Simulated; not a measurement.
Results of a calculation; reference values are marked as such.
Species: Pa LXXXIV. Configuration: [He] 2s2 2p4. Code: a radial shooting solver on a logarithmic mesh with Libxc functionals. Model: non-relativistic Kohn-Sham, TPSS, spin-polarised, spherical densities, point nucleus; open shells are filled with parallel spins first (spin-orbit coupling, left out, can overturn this in heavy ions); meta-GGA in the generalised Kohn-Sham scheme; relativity is left out, which matters for an element this heavy.

Unscreened Slater integrals over Kohn-Sham orbitals (cm^-1). They are taken over the spin-up orbitals.

integral,value
"F0(2p,2p)",3490900
"F2(2p,2p)",1682900
"F0(2p,2s)",3133700
"G1(2p,2s)",1723600
"F0(2p,1s)",4686400
"G1(2p,1s)",946660
"F0(2s,2s)",2916100
"F0(2s,1s)",4073100
"G0(2s,1s)",415840
"F0(1s,1s)",1.2406e+07

Derived for the open shells (J is the average intra-shell exchange parameter used in DFT+U). 2p: J = F2/5 = 336600 cm^-1.

Run time: the run behind this took 0.08 s (wall time) on one thread (processor not recorded).
